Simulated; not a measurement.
The radium ion Ra3+, configuration [Hg] 6p5. All-electron calculation, Dirac Kohn-Sham, PBEsol, spin-unpolarised, spherical densities, finite nucleus; open shells fill j = l - 1/2 first; Fermi nuclear charge, rms radius 5.7211 fm. Program: a radial shooting solver on a logarithmic mesh with Libxc functionals.

Normalised radial functions P(r) = r R(r) (large component), r in bohr:

```
   r/bohr * 5d3/2, o 6p1/2 (the largest magnitude, 1.16, reaches the edge; | marks zero, & curves that meet)
 0.001029                             &
  0.00161                             &
   0.0025                             &
 0.003913                             *o
 0.006124                             *o
 0.009509                             * o
  0.01488                             |* o
  0.02311                             | * o
  0.03617                             |  o*
  0.05661                             o       *
   0.0879                         o   |         *
   0.1376                          o  |    *
   0.2153                   *         |    o
   0.3344                *            |   o
   0.5233                    o        |        *
   0.8126                        o    |                          *
    1.272                             |               o  *
    1.991                             |    *             o
    3.091                             *      o
    4.838                             *o
```

5d3/2: eigenvalue -96.203 eV, 2 radial nodes at r = 0.163, 0.454 bohr, <r> = 0.977 bohr, 90 % of the charge inside 1.43 bohr. 6p1/2: eigenvalue -43.496 eV, 4 radial nodes at r = 0.0564, 0.166, 0.390, 0.907 bohr, <r> = 1.85 bohr, 90 % of the charge inside 2.65 bohr.

The run behind this took 0.19 s (wall time) on one thread (processor not recorded).
